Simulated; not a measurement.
Reactions of C$_{2}$H$_{8}$O$_{2}$Sn (`[CH3][Sn]([CH3])([OH])[OH]`).

Gas-phase electronic energies from the program, PBE0-D4/def2-TZVP geometries. CCSD(T)/CBS is the MP2 limit (def2-TZVPP, def2-QZVPP) plus CCSD(T) − MP2 in def2-TZVPP, frozen cores. This one scheme is used for every species. Triplets are unrestricted, without spin–orbit coupling. Elements past krypton have def2 core potentials. For Sn outer-core shells are correlated without core-valence functions, which leaves a few kJ/mol of doubt a bond. Each species was taken in one conformer, which may not be the lowest.

Question: Order these by ΔE at CCSD(T)/CBS, lowest first. (Best estimate.)
A. `[CH3][Sn]([CH3])([OH])[OH]` → `CC` + `[OH][Sn][OH]`
B. `[CH3][Sn]([CH3])([OH])[OH]` + H₂O → `[CH3][Sn]([OH])([OH])[OH]` + CH₄
C. `[CH3][Sn]([CH3])([OH])[OH]` + H₂ → `[CH3][SnH]([CH3])[OH]` + H₂O
D. `[CH3][Sn]([CH3])([OH])[OH]` + `O[SiH](O)S` → `CO[SiH](O)S` + `[CH3][SnH]([OH])[OH]`
E. `[CH3][Sn]([CH3])([OH])[OH]` → `C[O][SnH2][O]C`
F. `[CH3][Sn]([CH3])([OH])[OH]` → `[CH2]` (triplet) + `[CH3][SnH]([OH])[OH]`
G. `[CH3][Sn]([CH3])([OH])[OH]` + HCl → `[CH3][Sn]([OH])([OH])[Cl]` + CH₄
H. `[CH3][Sn]([CH3])([OH])[OH]` → CH₃OH + `[CH3][Sn][OH]`

Answer: G (-27.7 kcal/mol), B (-11.0 kcal/mol), A (-1.9 kcal/mol), C (+5.5 kcal/mol), D (+23.0 kcal/mol), H (+36.8 kcal/mol), E (+47.9 kcal/mol), F (+113.9 kcal/mol).

Largest T1 diagnostic: 0.018, for `[OH][Sn][OH]`.

Wall-clock times of runs on species here (2 to 13 atoms): PBE0-D4/def2-TZVPP single point (17 runs), 0.05 to 12 s each; PBE0-D4/def2-TZVP vibrational analysis (16 runs), 0.15 s to 6.7 min each. They ran on 2 to 4 threads of various AMD EPYC, Arm Neoverse and Intel Xeon processors (where recorded). Some hosts were shared, and the program was a development build.
